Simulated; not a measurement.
Relaxing a trial structure of CGaMgN

The starting geometry of this gas-phase singlet was optimised with GFN2-xTB.

```xyz
4

C    -0.0515   -0.4116   -0.4424
Ga    1.8794   -1.4959    1.6495
Mg   -1.0577    1.5510   -0.6312
N     0.6712   -0.5328    0.5311
```

Question: Where would you expect an optimisation with B3LYP/6-31G* to take it?

Answer: It loosens into CGaN + Mg, which stay close as a complex. Contacts that open: C1–Mg3 (2.21 → 2.84 Å).

The energy falls by 0.34 eV over 9 steps:

```
step  E − E(last) (eV)
   1             0.339
   2             0.124
   3             0.025
   4             0.008
   5             0.002
   6             0.001
   7             0.000
   8             0.000
   9             0.000
```

Final geometry (Å):

```xyz
4

C     0.0337   -0.4411   -0.3360
Ga    2.0388   -1.6478    1.7843
Mg   -1.4061    1.9443   -0.8810
N     0.7750   -0.7446    0.5397
```

The end wasn't checked by frequencies. Run with an electronic-structure code, 28 s on 1 thread of Arm Neoverse V1, on a shared host.
